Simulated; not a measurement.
`C=C[Si](F)(F)Cl` + HBr → `F[Si](F)(Cl)Br` + `C=C` at 500 K and 1 bar (ligand exchange at the Si–C bond).

Isolated molecules relaxed with PBE0-D4/def2-TZVP; ΔE leaves out vibrations. CCSD(T)/CBS adds triple-zeta CCSD(T) − MP2 to the extrapolated MP2 energy (def2 sets, frozen cores). This one scheme is used for every species. For Br outer-core shells are correlated without core-valence functions, which leaves a few kJ/mol of doubt a bond. Scalar relativity is left out up to krypton. One conformer a species, not always the lowest.

```
          species  CCSD(T)/CBS energy (Eh)  H − E (kJ/mol)  S (J/(mol·K))
`C=C[Si](F)(F)Cl`              -1026.53542           180.3          419.7
              HBr              -2573.91920            30.5          213.7
 `F[Si](F)(Cl)Br`              -3522.00110            61.1          387.4
            `C=C`                -78.48111           155.1          245.3
```

H − E and S are ideal-gas, rigid-rotor, harmonic terms from PBE0-D4/def2-TZVP, for one conformer and one mirror image of each species. 1 Eh = 2625.50 kJ/mol, R = 8.31446 J/(mol·K).

Problem. By hand: ΔE, ΔH, ΔS and ΔG.

Solution. ΔE = (-3522.00110) + (-78.48111) − (-1026.53542) − (-2573.91920) = -0.02759 Eh = -72.4 kJ/mol. Δ(H − E) = 61.1 + 155.1 − 180.3 − 30.5 = 5.4, so ΔH = -67.0 kJ/mol. ΔS = 387.4 + 245.3 − 419.7 − 213.7 = -0.7 J/(mol·K). ΔG = -67.0 − 500 × (-0.7)/1000 = -66.7 kJ/mol.

Problem. By hand: the equilibrium constant, and the temperature at which ΔG would vanish if ΔH and ΔS stayed fixed.

Solution. log₁₀ K = −ΔG/(RT ln 10) = 7.0. ΔG = 0 at ΔH/ΔS = 95714 K, far beyond where these terms or the molecules hold.

The number of gas molecules stays the same, so ΔS is small and ΔH decides. A doubt of 5 kJ/mol in ΔE shifts log₁₀ K by 0.5 here. Other conformers and mirror images would add mixing entropy, several J/(mol·K) or more a flexible species. These are equilibria of isolated gas molecules and say nothing of rates. Largest T1 diagnostic: 0.011 (customary marks: 0.02 for closed shells, 0.045 for open ones).

Wall times of runs on species here (2 to 9 atoms): PBE0-D4/def2-TZVP relaxation (4 runs), 2.5 to 34 s each; PBE0-D4/def2-TZVP vibrational analysis (4 runs), 3.5 s to 2.5 min each. They ran on 2 to 4 threads of AMD EPYC 7R13 or Arm Neoverse V1 (where recorded). Some hosts were shared, and the program was a development build.
